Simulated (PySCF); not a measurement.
Radial density of Lr⁶⁸⁺ (lawrencium, charge +68)

UHF, [Ar] 3d10 4s2 4p5, 2P determinant. All numbers are calculated (PySCF 2.14, the spin-free X2C one-electron Hamiltonian (Gaussian nucleus), in an uncontracted even-tempered set (17 s from 12 bohr⁻², ratio 2.5; 14 p from 15 bohr⁻², ratio 2.5; 7 d from 27 bohr⁻², ratio 2.5; 4 f from 74 bohr⁻², ratio 2.7; 4 g from 110 bohr⁻², ratio 2.7)).

```
r (bohr)  4πr²ρ (e/bohr)  4πr²(ρα − ρβ)
  0.0155           134.6         0.8983
  0.0261           188.0         1.2487
  0.0439           188.4         0.1729
  0.0739           155.1         1.3089
   0.124           161.6         0.8745
   0.209           55.16         3.7280
   0.352           16.57         2.5398
   0.592          0.1337         0.0201
```

Densities and radii are taken from the X2C orbitals without a picture-change correction, which distorts them close to the nucleus.

Spin-orbit coupling, absent here, splits the open shell strongly.
